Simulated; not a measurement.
Results of a calculation; reference values are marked as such.
Problem. Ionisation of No, [Rn] 5f14 7s2, to No+, [Rn] 5f14 7s1, under several functionals. Scalar-relativistic Kohn-Sham, spin-polarised, spherical densities, point nucleus; open shells are filled with parallel spins first (spin-orbit coupling, left out, can overturn this in heavy ions); a radial shooting solver on a logarithmic mesh with Libxc functionals. Known Delta-SCF values: exchange-only LDA 5.884 eV. What does AM05 give, and what is its highest occupied eigenvalue?

Solution. 6.615 eV by Delta-SCF; the 7s eigenvalue is -4.092 eV. NIST: 6.626 eV (measured).

Timing: 12 timed runs behind this needed 0.38 to 0.43 s of wall time each (median 0.41 s), on one thread (processor not recorded).
